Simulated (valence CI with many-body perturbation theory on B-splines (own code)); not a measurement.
## Sm⁴⁷⁺: what the settings do

Calculated by relativistic CI+MBPT: five valence electrons over a frozen Dirac-Fock core [Ne], a basis of 6 s, 6 p, 5 d, 3 f, 1 g functions for each j, with the one-electron correlation potential Σ1 (screened to all orders), the two-electron term Σ2, the three-electron term Σ3, Breit, model QED; selected single and double excitations, second order for the rest, scaled by the run's own slope (own B-spline code, finite nucleus).

The last digits are not significant, and no measured levels were compared; by estimate large intervals hold to a few tenths of a per cent, small ones and those within an open d or f shell to about a per cent. Among the levels kept, up to 710 cm⁻¹ of a level comes from second order outside the variational space, and about a tenth of that is noise between levels of different J, which matters for small intervals.

The reference run has the lowest level (3s^2 3p1/2^2 3p3/2) J=3/2 and an ionisation energy of 3974.11 eV. Its largest variational space holds 10000 state functions.

Levels are named by their leading jj configuration (3d3/2^4 stands for four electrons in 3d with j = 3/2), which in mixed levels can hold well under half, so a name can repeat and another be missing. Letters in brackets count levels of one name in rising energy.

Changed runs:
A. Breit term on → off; QED terms on → off
B. screening of Σ1 on → off
C. highest l in the core sums 6 → 7
D. scale of Σ2 1 → -1 (bad on purpose)

Excitation energies of the reference run in cm⁻¹, and shifts in cm⁻¹:

| Level | Reference | A | B | C | D |
| --- | --- | --- | --- | --- | --- |
| (3s^2 3p1/2 3p3/2^2) J=3/2 | 1147740 | +13929 | +5.8 | -0.7 | -2034 |
| (3s^2 3p1/2 3p3/2^2) J=5/2 | 1226100 | +16683 | +5.9 | -0.6 | -1451 |
| (3s^2 3p1/2 3p3/2^2) J=1/2 | 1323860 | +13376 | +6.1 | -0.4 | -726 |
| (3s^2 3p1/2^2 3d3/2) J=3/2 | 1472260 | +7788 | +14 | +35 | +4209 |
| (3s^2 3p1/2^2 3d5/2) J=5/2 | 1822430 | +17175 | +26 | +31 | +5449 |
| (3s 3p1/2^2 3p3/2^2) J=5/2 | 2223200 | +19251 | -10 | +6.2 | +563 |
| (3s 3p1/2^2 3p3/2^2) J=3/2 | 2414140 | +18674 | -5.0 | +11 | +2978 |
| (3s 3p1/2^2 3p3/2^2) J=1/2 | 2414410 | +17034 | -9.2 | +6.9 | +1812 |
| (3s^2 3p3/2^3) J=3/2 | 2483470 | +28310 | +12 | -1.1 | -2932 |
| (3s^2 3p1/2 3p3/2 3d3/2) J=5/2 [a] | 2609210 | +24500 | +20 | +34 | +2366 |
| (3s^2 3p1/2 3p3/2 3d3/2) J=3/2 [a] | 2624780 | +22946 | +18 | +33 | +2934 |
| (3s^2 3p1/2 3p3/2 3d3/2) J=1/2 [a] | 2627050 | +21107 | +20 | +34 | +2405 |
| Ionisation energy (eV) | 3974.11 | +3.03 | +0.0079 | -0.0012 | -0.13 |

Run times: 4 timed runs behind this took 15 to 16 s of wall time each, on one thread of Arm Neoverse V2. The hosts were shared, so the times are rough.
